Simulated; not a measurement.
Species: the krypton ion Kr8+. Configuration: [Ar] 3d10. Calculated with a radial shooting solver on a logarithmic mesh with Libxc functionals: scalar-relativistic Kohn-Sham, LDA (Slater exchange, Perdew-Wang correlation), spin-unpolarised, spherical densities, finite nucleus; Fermi nuclear charge, rms radius 4.1884 fm.

Normalised radial functions P(r) = r R(r), r in bohr:

```
   r/bohr * 3p (the largest magnitude, 1.48, reaches the edge; | marks zero)
 0.005701                             *
 0.007364                             |*
 0.009513                             |*
  0.01229                             |*
  0.01587                             | *
   0.0205                             |  *
  0.02649                             |   *
  0.03421                             |     *
   0.0442                             |        *
  0.05709                             |          *
  0.07375                             |             *
   0.0945                             |              *
   0.1221                             |            *
   0.1577                             |       *
   0.2037                            *|
   0.2631                 *           |
   0.3399       *                     |
   0.4391  *                          |
   0.5672    *                        |
   0.7326           *                 |
   0.9464                   *         |
    1.222                         *   |
    1.579                            *|
     2.04                             *
    2.635                             *
    3.404                             *
    4.397                             *
```

3p: eigenvalue -329.27 eV, 1 radial node at r = 0.200 bohr, <r> = 0.537 bohr, 90 % of the charge inside 0.816 bohr.

Run time: the run behind this took 2 s of wall time on one thread (processor not recorded).
